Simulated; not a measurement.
Reaction (substitution at a C–Sn bond): `[CH3][SnH]([CH3])[SiH3]` + `C[O][Sn]([OH])([O]C)[O]C` → `C[O][Sn]([O]C)([O]C)[O]C` + `[CH3][SnH2][SiH3]`

Program: an electronic-structure code. Geometries: PBE0-D4/def2-TZVP. ΔE: electronic, gas phase. CCSD(T)/CBS is the MP2 limit (def2-TZVPP, def2-QZVPP) plus CCSD(T) − MP2 in def2-TZVPP, frozen cores. Functionals use def2-TZVPP. B3LYP here is the variant with VWN-RPA as its local correlation; programs differ in this. Elements past krypton have def2 core potentials. For Sn outer-core shells are correlated without core-valence functions, which leaves a few kJ/mol of doubt a bond. One conformer a species, not always the lowest.

`[CH3][SnH]([CH3])[SiH3]`:

Cartesian coordinates in Å:
```
C -1.447 1.199 -0.940
Sn -0.386 -0.471 -0.105
C -0.418 -0.310 2.036
Si 2.030 -0.528 -0.970
H -0.951 2.131 -0.665
H -2.468 1.215 -0.558
H -1.478 1.124 -2.027
H -1.196 -1.916 -0.558
H -1.450 -0.276 2.388
H 0.093 0.602 2.349
H 0.082 -1.167 2.489
H 2.777 -1.683 -0.399
H 2.748 0.719 -0.586
H 2.065 -0.639 -2.454
```

`C[O][Sn]([OH])([O]C)[O]C`:

```xyz
18

C     1.016    1.236   -2.159
O     1.479    1.351   -0.827
Sn    0.491    0.570    0.651
O     0.849    1.626    2.236
O    -1.376    0.571    0.093
C    -2.380    0.064    0.946
O     0.991   -1.250    1.115
C     0.780   -2.291    0.185
H     1.196    0.233   -2.564
H    -0.052    1.460   -2.254
H     1.574    1.952   -2.766
H     1.251    2.470    2.013
H    -3.321    0.060    0.390
H    -2.513    0.686    1.839
H    -2.174   -0.964    1.272
H     1.479   -2.234   -0.659
H     0.952   -3.238    0.702
H    -0.242   -2.303   -0.213
```

`C[O][Sn]([O]C)([O]C)[O]C`:

Z-matrix (Å, degrees):
```
C
O 1 1.412
H 1 1.097 2 112.4
H 1 1.093 2 107.6 3 -118.9
H 1 1.097 2 112.4 3 122.3
Sn 2 1.944 1 119.4 3 -61.2
O 6 1.944 2 112.2 1 -58.4
O 6 1.944 2 104.3 1 -179.9
O 6 1.944 2 112.1 1 58.5
C 7 1.412 6 119.4 2 -58.7
C 8 1.412 6 119.4 2 -179.9
C 9 1.412 6 119.4 2 58.3
H 10 1.097 7 112.4 6 61.4
H 10 1.097 7 112.4 6 -60.9
H 10 1.093 7 107.6 6 -179.7
H 11 1.097 8 112.4 6 -61.2
H 11 1.097 8 112.4 6 61.1
H 11 1.093 8 107.6 6 180.0
H 12 1.097 9 112.4 6 -61.0
H 12 1.093 9 107.6 6 -179.8
H 12 1.097 9 112.4 6 61.3
```

`[CH3][SnH2][SiH3]`:

Z-matrix (Å, degrees):
```
C
Sn 1 2.145
H 1 1.090 2 109.9
H 1 1.090 2 109.8 3 -120.0
H 1 1.090 2 109.9 3 120.0
Si 2 2.564 1 110.9 3 -60.2
H 2 1.713 1 109.0 3 178.4
H 2 1.713 1 109.0 3 61.2
H 6 1.487 2 111.1 1 179.8
H 6 1.488 2 110.2 1 59.5
H 6 1.488 2 110.2 1 -59.9
```

```json
{"level": "PBE0-D4", "ΔE (kJ/mol)": "83.1"}
{"level": "B3LYP-D4", "ΔE (kJ/mol)": "78.5"}
{"level": "HF/def2-QZVPP", "ΔE (kJ/mol)": "71.6"}
{"level": "CCSD/CBS(def2)", "ΔE (kJ/mol)": "90.6"}
```

Q: What does CCSD(T)/CBS give? (An estimate is asked.)

A: Computed: +91.8 kJ/mol. The listed levels differ from it by -8.7, -13.3, -20.2, -1.2 kJ/mol.

Largest T1 diagnostic among the species: 0.014.

In def2-TZVPP, CCSD(T) changes the Hartree–Fock value by +14.4 kJ/mol (the triples alone add +1.3 kJ/mol) and MP2 changes it by +24.2 kJ/mol.

CCSD(T)/CBS has its own doubt, a few kJ/mol and more with outer-core shells, so smaller differences from it don't rank the levels.

Wall-clock times of runs on species here (11 to 21 atoms): PBE0-D4/def2-TZVPP single point (4 runs), 1.8 to 2.7 s each on 2 to 4 threads, plus one NVIDIA H100 GPU for 3 of the runs; B3LYP-D4/def2-TZVPP single point (4 runs), 1.9 to 4.3 s each on 2 to 4 threads, plus one NVIDIA H100 GPU for 3 of the runs; MP2/def2-QZVPP single point (4 runs), 3.5 to 18 s each on 2 to 4 threads, plus one NVIDIA H100 GPU for 3 of the runs; PBE0-D4/def2-TZVP relaxation (4 runs), 9.6 to 28 s each on 2 to 4 threads, plus one NVIDIA H100 GPU for 3 of the runs; CCSD(T)/def2-TZVPP single point (4 runs), 3.9 s to 2.1 min each on 2 to 4 threads, plus one NVIDIA H100 GPU for 3 of the runs; PBE0-D4/def2-TZVP vibrational analysis, 2 min on 4 threads. The processor was AMD EPYC 7R13 (where recorded). Some hosts and some GPUs were shared, and the program was a development build.
